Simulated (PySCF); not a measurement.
A series of related molecules.

All values: PBE0/pcSseg-1 (PySCF) at GFN2-xTB geometries, gas phase, one conformer each.

Question: Rank by dipole moment, highest first.
A. `[CH2:1]=[CH:2][C@@H:3]1[SiH2:4][CH:5]=[CH:6][SiH2:7][C@@H:8]1[F:9]` with C1–C2–C3–Si4 -105°, C2–C3–Si4–C5 -174°, C3–Si4–C5–C6 17°, C5–C6–Si7–C8 10°, C6–Si7–C8–F9 75°
B. `[N:1]#[C:2][C@@H:3]1[SiH2:4][CH:5]=[CH:6][SiH2:7][C@H:8]1[F:9]` with C2–C3–Si4–C5 -70°, C3–Si4–C5–C6 -18°, C5–C6–Si7–C8 -8°, C6–Si7–C8–F9 -76°
C. `[F:1][C@@H:2]1[SiH2:3][CH:4]=[CH:5][SiH2:6][C@@H:7]1[CH2:8][SiH3:9]` with Si6–C7–C8–Si9 168°, F1–C2–Si3–C4 -75°, C2–Si3–C4–C5 -11°, C4–C5–Si6–C7 -16°, C5–Si6–C7–C8 173°
D. `[F:1][C@@H:2]1[SiH2:3][CH:4]=[CH:5][SiH2:6][C@H:7]1[F:8]` with F1–C2–Si3–C4 -70°, C2–Si3–C4–C5 -12°, C4–C5–Si6–C7 -12°, C5–Si6–C7–F8 -70°
E. `[CH3:1][C:2](=[S:3])[C@@H:4]1[SiH2:5][CH:6]=[CH:7][SiH2:8][C@H:9]1[F:10]` with C1–C2–C4–Si5 93°, C2–C4–Si5–C6 -172°, C4–Si5–C6–C7 11°, C6–C7–Si8–C9 16°, C7–Si8–C9–F10 -172°
F. `[CH:1]#[C:2][C@@H:3]1[SiH2:4][CH:5]=[CH:6][SiH2:7][C@@H:8]1[F:9]` with C2–C3–Si4–C5 -176°, C3–Si4–C5–C6 17°, C5–C6–Si7–C8 9°, C6–Si7–C8–F9 74°

Answer: E (3.96 D), B (2.34 D), F (1.82 D), A (1.58 D), C (1.41 D), D (0.43 D).

Question: Rank by HOMO–LUMO gap, highest first.
A. `[SiH2]1[C@H]([C@H]([SiH2]C=C1)F)C#C`
B. `F[C@@H]1[SiH2]C=C[SiH2][C@@H]1C[SiH3]`
C. `CC(=S)[C@@H]1[SiH2]C=C[SiH2][C@H]1F`
D. `N#C[C@@H]1[SiH2]C=C[SiH2][C@H]1F`
E. `[SiH2]1[C@@H](F)[C@H](SC)[SiH2]C=C1`
F. `C=C[C@@H]1[SiH2]C=C[SiH2][C@@H]1F`

Answer: D (7.02 eV), B (6.81 eV), A (6.55 eV), F (6.40 eV), E (5.40 eV), C (4.32 eV).

All values together:

```tsv
SMILES	change	formula	μ (D)	HOMO (eV)	LUMO (eV)	lowest IAO charge (e)	highest IAO charge (e)	lowest Hirshfeld charge (e)	highest Hirshfeld charge (e)
F[C@H]1C[SiH2]C=C[SiH2]1	parent	C4H9FSi2	2.00	-7.98	-0.94	-0.552 (C)	+0.750 (Si)	-0.168 (C)	+0.343 (Si)
CC(=S)[C@@H]1[SiH2]C=C[SiH2][C@H]1F	H on C replaced by C(S)CH3	C6H11FSSi2	3.96	-6.26	-1.95	-0.437 (C)	+0.762 (Si)	-0.133 (S)	+0.343 (Si)
F[C@@H]1[SiH2]C=C[SiH2][C@H]1F	H on C replaced by F	C4H8F2Si2	0.43	-7.87	-0.94	-0.396 (C)	+0.742 (Si)	-0.126 (C)	+0.323 (Si)
CS[C@@H]1[SiH2]C=C[SiH2][C@H]1F	H on C replaced by SCH3	C5H11FSSi2	1.90	-6.44	-1.03	-0.502 (C)	+0.749 (Si)	-0.130 (C)	+0.328 (Si)
F[C@@H]1[SiH2]C=C[SiH2][C@@H]1C(Cl)Cl	H on C replaced by CHCl2	C5H9Cl2FSi2	2.37	-8.12	-1.05	-0.403 (C)	+0.746 (Si)	-0.136 (C)	+0.336 (Si)
O=C[C@@H]1[SiH2]C=C[SiH2][C@H]1F	H on C replaced by CHO	C5H9FOSi2	2.39	-7.69	-1.37	-0.425 (C)	+0.757 (Si)	-0.178 (O)	+0.343 (Si)
C=C(C)[C@@H]1[SiH2]C=C[SiH2][C@H]1F	H on C replaced by isopropenyl	C7H13FSi2	1.98	-6.98	-0.95	-0.426 (C)	+0.748 (Si)	-0.131 (C)	+0.336 (Si)
F[C@@H]1[SiH2]C=C[SiH2][C@@H]1C[SiH3]	H on C replaced by CH2SiH3	C5H13FSi3	1.41	-7.65	-0.84	-0.532 (C)	+0.742 (Si)	-0.158 (C)	+0.328 (Si)
C=C[C@@H]1[SiH2]C=C[SiH2][C@@H]1F	H on C replaced by vinyl	C6H11FSi2	1.58	-7.26	-0.86	-0.403 (C)	+0.752 (Si)	-0.131 (C)	+0.329 (Si)
C#C[C@@H]1[SiH2]C=C[SiH2][C@@H]1F	H on C replaced by ethynyl	C6H9FSi2	1.82	-7.53	-0.98	-0.402 (C)	+0.771 (Si)	-0.129 (C)	+0.337 (Si)
COC[C@@H]1[SiH2]C=C[SiH2][C@H]1F	H on C replaced by CH2OCH3	C6H13FOSi2	1.68	-7.67	-0.68	-0.416 (C)	+0.755 (Si)	-0.137 (C)	+0.327 (Si)
N#C[C@@H]1[SiH2]C=C[SiH2][C@H]1F	H on C replaced by CN	C5H8FNSi2	2.34	-8.22	-1.20	-0.425 (C)	+0.775 (Si)	-0.224 (N)	+0.348 (Si)
```

Conformers: `[F:1][C@H:2]1[CH2:3][SiH2:4][CH:5]=[CH:6][SiH2:7]1` with F1–C2–C3–Si4 -175°, C2–C3–Si4–C5 -46°, C3–Si4–C5–C6 14°, C5–C6–Si7–C2 14°; `[CH3:1][C:2](=[S:3])[C@@H:4]1[SiH2:5][CH:6]=[CH:7][SiH2:8][C@H:9]1[F:10]` with C1–C2–C4–Si5 93°, C2–C4–Si5–C6 -172°, C4–Si5–C6–C7 11°, C6–C7–Si8–C9 16°, C7–Si8–C9–F10 -172°; `[F:1][C@@H:2]1[SiH2:3][CH:4]=[CH:5][SiH2:6][C@H:7]1[F:8]` with F1–C2–Si3–C4 -70°, C2–Si3–C4–C5 -12°, C4–C5–Si6–C7 -12°, C5–Si6–C7–F8 -70°; `[CH3:1][S:2][C@@H:3]1[SiH2:4][CH:5]=[CH:6][SiH2:7][C@H:8]1[F:9]` with C1–S2–C3–Si4 -153°, S2–C3–Si4–C5 -166°, C3–Si4–C5–C6 11°, C5–C6–Si7–C8 16°, C6–Si7–C8–F9 -169°; `[F:1][C@@H:2]1[SiH2:3][CH:4]=[CH:5][SiH2:6][C@@H:7]1[CH:8]([Cl:9])[Cl:10]` with Si6–C7–C8–Cl9 48°, F1–C2–Si3–C4 -67°, C2–Si3–C4–C5 -16°, C4–C5–Si6–C7 -7°, C5–Si6–C7–C8 164°; `[O:1]=[CH:2][C@@H:3]1[SiH2:4][CH:5]=[CH:6][SiH2:7][C@H:8]1[F:9]` with O1–C2–C3–Si4 91°, C2–C3–Si4–C5 -58°, C3–Si4–C5–C6 -22°, C5–C6–Si7–C8 1°, C6–Si7–C8–F9 -81°; `[CH2:1]=[C:2]([CH3:3])[C@@H:4]1[SiH2:5][CH:6]=[CH:7][SiH2:8][C@H:9]1[F:10]` with C1–C2–C4–Si5 -98°, C2–C4–Si5–C6 -174°, C4–Si5–C6–C7 15°, C6–C7–Si8–C9 13°, C7–Si8–C9–F10 -169°; `[F:1][C@@H:2]1[SiH2:3][CH:4]=[CH:5][SiH2:6][C@@H:7]1[CH2:8][SiH3:9]` with Si6–C7–C8–Si9 168°, F1–C2–Si3–C4 -75°, C2–Si3–C4–C5 -11°, C4–C5–Si6–C7 -16°, C5–Si6–C7–C8 173°; `[CH2:1]=[CH:2][C@@H:3]1[SiH2:4][CH:5]=[CH:6][SiH2:7][C@@H:8]1[F:9]` with C1–C2–C3–Si4 -105°, C2–C3–Si4–C5 -174°, C3–Si4–C5–C6 17°, C5–C6–Si7–C8 10°, C6–Si7–C8–F9 75°; `[CH:1]#[C:2][C@@H:3]1[SiH2:4][CH:5]=[CH:6][SiH2:7][C@@H:8]1[F:9]` with C2–C3–Si4–C5 -176°, C3–Si4–C5–C6 17°, C5–C6–Si7–C8 9°, C6–Si7–C8–F9 74°; `[CH3:1][O:2][CH2:3][C@@H:4]1[SiH2:5][CH:6]=[CH:7][SiH2:8][C@H:9]1[F:10]` with C1–O2–C3–C4 171°, O2–C3–C4–Si5 -32°, C3–C4–Si5–C6 -166°, C4–Si5–C6–C7 9°, C6–C7–Si8–C9 16°, C7–Si8–C9–F10 -171°; `[N:1]#[C:2][C@@H:3]1[SiH2:4][CH:5]=[CH:6][SiH2:7][C@H:8]1[F:9]` with C2–C3–Si4–C5 -70°, C3–Si4–C5–C6 -18°, C5–C6–Si7–C8 -8°, C6–Si7–C8–F9 -76°.

Q: Give the shifts from the parent, `F[C@H]1C[SiH2]C=C[SiH2]1`.

A: 
| SMILES | change in μ (D) | change in HOMO (eV) | change in LUMO (eV) |
| --- | --- | --- | --- |
| CC(=S)[C@@H]1[SiH2]C=C[SiH2][C@H]1F | +1.96 | +1.72 | -1.01 |
| F[C@@H]1[SiH2]C=C[SiH2][C@H]1F | -1.57 | +0.11 | 0.00 |
| CS[C@@H]1[SiH2]C=C[SiH2][C@H]1F | -0.10 | +1.54 | -0.09 |
| F[C@@H]1[SiH2]C=C[SiH2][C@@H]1C(Cl)Cl | +0.37 | -0.14 | -0.11 |
| O=C[C@@H]1[SiH2]C=C[SiH2][C@H]1F | +0.39 | +0.29 | -0.43 |
| C=C(C)[C@@H]1[SiH2]C=C[SiH2][C@H]1F | -0.02 | +1.00 | -0.01 |
| F[C@@H]1[SiH2]C=C[SiH2][C@@H]1C[SiH3] | -0.59 | +0.33 | +0.10 |
| C=C[C@@H]1[SiH2]C=C[SiH2][C@@H]1F | -0.42 | +0.72 | +0.08 |
| C#C[C@@H]1[SiH2]C=C[SiH2][C@@H]1F | -0.18 | +0.45 | -0.04 |
| COC[C@@H]1[SiH2]C=C[SiH2][C@H]1F | -0.32 | +0.31 | +0.26 |
| N#C[C@@H]1[SiH2]C=C[SiH2][C@H]1F | +0.34 | -0.24 | -0.26 |

Timing: 12 timed runs behind this (PBE0/pcSseg-1 NMR shielding; inputs of 16 to 23 atoms) took 43 s to 2 min of wall time each (median 65 s), on one thread of Arm Neoverse N1 or Arm Neoverse V1. The hosts were shared with other jobs, which can slow a run.
